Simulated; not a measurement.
```yaml
crystal:
  periodic: [false, false, false]
  atoms:
    - {symbol: Cu, position_ang: [0.357179, 1.040728, -1.099415]}
    - {symbol: S, position_ang: [0.361216, 1.074960, 1.145762]}
    - {symbol: C, position_ang: [1.272853, -0.526614, 1.477680]}
    - {symbol: C, position_ang: [0.216720, -1.543089, 1.929831]}
    - {symbol: C, position_ang: [-1.100870, -1.187808, 1.229843]}
    - {symbol: C, position_ang: [-1.304292, 0.309186, 1.448211]}
    - {symbol: H, position_ang: [2.049959, -0.330319, 2.241299]}
    - {symbol: H, position_ang: [1.766301, -0.819593, 0.530995]}
    - {symbol: H, position_ang: [0.548358, -2.576611, 1.700324]}
    - {symbol: H, position_ang: [0.080524, -1.479481, 3.030821]}
    - {symbol: H, position_ang: [-1.023395, -1.389903, 0.139343]}
    - {symbol: H, position_ang: [-1.957360, -1.771854, 1.626112]}
    - {symbol: H, position_ang: [-2.022169, 0.777113, 0.748081]}
    - {symbol: H, position_ang: [-1.604863, 0.544747, 2.489994]}
    - {symbol: C, position_ang: [0.325080, 0.961259, -2.980714]}
    - {symbol: C, position_ang: [0.577065, 1.999877, -3.811194]}
    - {symbol: H, position_ang: [0.081262, 0.002219, -3.488354]}
    - {symbol: H, position_ang: [0.830943, 3.011231, -3.442525]}
    - {symbol: H, position_ang: [0.545508, 1.903942, -4.916095]}
basis:
  gaussian: {orbitals: def2-TZVPD}
total_charge: -1
magnetization: {spin_polarized: true, initial_magnetization: 1}
hamiltonian: {xc: pbe0, dispersion: d4}
scf: {omitted_lower_state_checks: [starts]}
output: {orbitals: {seedname: orbitals}}
```

```sh
$ dft run in.yaml --threads 4 --pin off --events-out ev --progress --plain --max-ram 4787MiB
```

Question: Does this run fit into the memory that it is given?

Answer: No. It has 415 basis functions, and the program plans for 6 GiB where 5 GiB are given.

Timing: the PBE0-D4/def2-TZVPD single point behind this (19 atoms in its input) lasted 6 s of wall time on 4 threads of Intel Xeon Platinum 8581C. The host was shared with other jobs. The program was a development build.
